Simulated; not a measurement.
Os4+, configuration [Xe] 4f14 5d2 6d2 (not the ground configuration). All-electron calculation, Dirac Kohn-Sham, PBE, spin-unpolarised, spherical densities, finite nucleus; open shells fill j = l - 1/2 first; Fermi nuclear charge, rms radius 5.4126 fm. Program: a radial shooting solver on a logarithmic mesh with Libxc functionals.

Unscreened Slater integrals over Kohn-Sham orbitals (hartree). Large and small components are both included. Empty in this configuration: 5d5/2.

| integral | value |
|---|---|
| F0(6d3/2,6d3/2) | 0.26655 |
| F2(6d3/2,6d3/2) | 0.14602 |
| F0(6d3/2,5d3/2) | 0.33233 |
| F2(6d3/2,5d3/2) | 0.094195 |
| G0(6d3/2,5d3/2) | 0.021698 |
| G2(6d3/2,5d3/2) | 0.029198 |
| F0(6d3/2,5p3/2) | 0.34181 |
| F2(6d3/2,5p3/2) | 0.080587 |
| G1(6d3/2,5p3/2) | 0.039601 |
| G3(6d3/2,5p3/2) | 0.029651 |
| F0(6d3/2,4f7/2) | 0.36169 |
| F2(6d3/2,4f7/2) | 0.041796 |
| G3(6d3/2,4f7/2) | 0.012005 |
| G5(6d3/2,4f7/2) | 0.0098542 |
| F0(6d3/2,5d5/2) | 0.33125 |
| F2(6d3/2,5d5/2) | 0.095774 |
| G2(6d3/2,5d5/2) | 0.029132 |
| G4(6d3/2,5d5/2) | 0.024883 |
| F0(5d3/2,5d3/2) | 0.62895 |
| F2(5d3/2,5d3/2) | 0.33533 |
| F0(5d3/2,5p3/2) | 0.69026 |
| F2(5d3/2,5p3/2) | 0.35798 |
| G1(5d3/2,5p3/2) | 0.44272 |
| G3(5d3/2,5p3/2) | 0.27687 |
| F0(5d3/2,4f7/2) | 0.79604 |
| F2(5d3/2,4f7/2) | 0.20616 |
| G3(5d3/2,4f7/2) | 0.069501 |
| G5(5d3/2,4f7/2) | 0.055154 |
| F0(5d3/2,5d5/2) | 0.62190 |
| F2(5d3/2,5d5/2) | 0.33150 |
| G2(5d3/2,5d5/2) | 0.33114 |
| G4(5d3/2,5d5/2) | 0.22281 |
| F0(5p3/2,5p3/2) | 0.77893 |
| F2(5p3/2,5p3/2) | 0.42306 |
| F0(5p3/2,4f7/2) | 0.95337 |
| F2(5p3/2,4f7/2) | 0.30118 |
| G2(5p3/2,4f7/2) | 0.12091 |
| G4(5p3/2,4f7/2) | 0.10093 |
| F0(5p3/2,5d5/2) | 0.68041 |
| F2(5p3/2,5d5/2) | 0.34972 |
| G1(5p3/2,5d5/2) | 0.42714 |
| G3(5p3/2,5d5/2) | 0.26720 |
| F0(4f7/2,4f7/2) | 1.6478 |
| F2(4f7/2,4f7/2) | 0.80762 |
| F4(4f7/2,4f7/2) | 0.51185 |
| F6(4f7/2,4f7/2) | 0.36974 |
| F0(4f7/2,5d5/2) | 0.78043 |
| F2(4f7/2,5d5/2) | 0.19757 |
| F4(4f7/2,5d5/2) | 0.095126 |
| G1(4f7/2,5d5/2) | 0.070415 |
| G3(4f7/2,5d5/2) | 0.065389 |
| G5(4f7/2,5d5/2) | 0.052071 |
| F0(5d5/2,5d5/2) | 0.61515 |
| F2(5d5/2,5d5/2) | 0.32816 |
| F4(5d5/2,5d5/2) | 0.22080 |

Timing: the calculation behind this took 0.24 s (wall time) on one thread of Arm Neoverse N1. The host was shared with other jobs.
